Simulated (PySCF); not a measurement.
Ligand exchange on a metal centre used in film growth or etching (Hf N(CH3)2-H). Isolated molecules, 0 K electronic values unless said otherwise. One relaxed conformer stands for each flexible species; it need not be the lowest.

These are B3LYP-D3(BJ)/def2-TZVP // r2SCAN-D4/def2-SVP (PySCF) values and carry that method's errors. B3LYP has the VWN-RPA correlation part, as in Gaussian. 

```json
[
 {"species": "0 of 4 N(CH3)2 replaced by H ([Hf(N(CH3)2)4])", "coordination number": "8", "charge on the central atom (Mulliken) (e)": "1.01", "HOMO (eV)": "-5.57", "LUMO (eV)": "–", "mean distance from the central atom to its bonded neighbours (Å)": "2.544"},
 {"species": "2 of 4 N(CH3)2 replaced by H ([Hf(N(CH3)2)2(H)2])", "coordination number": "7", "charge on the central atom (Mulliken) (e)": "?", "HOMO (eV)": "-6.37", "LUMO (eV)": "-0.95", "mean distance from the central atom to its bonded neighbours (Å)": "2.404"},
 {"species": "3 of 4 N(CH3)2 replaced by H ([Hf(N(CH3)2)(H)3])", "coordination number": "6", "charge on the central atom (Mulliken) (e)": "?", "HOMO (eV)": "?", "LUMO (eV)": "-1.64", "mean distance from the central atom to its bonded neighbours (Å)": "2.279"},
 {"species": "4 of 4 N(CH3)2 replaced by H", "coordination number": "4", "charge on the central atom (Mulliken) (e)": "0.82", "HOMO (eV)": "-8.27", "LUMO (eV)": "?", "mean distance from the central atom to its bonded neighbours (Å)": "1.847"}
]
```

What belongs in the gaps?


- 2 of 4 N(CH3)2 replaced by H ([Hf(N(CH3)2)2(H)2]), charge on the central atom (Mulliken) (e): 0.84
- 3 of 4 N(CH3)2 replaced by H ([Hf(N(CH3)2)(H)3]), charge on the central atom (Mulliken) (e): 0.80
- 3 of 4 N(CH3)2 replaced by H ([Hf(N(CH3)2)(H)3]), HOMO (eV): -6.84
- 4 of 4 N(CH3)2 replaced by H, LUMO (eV): -2.34
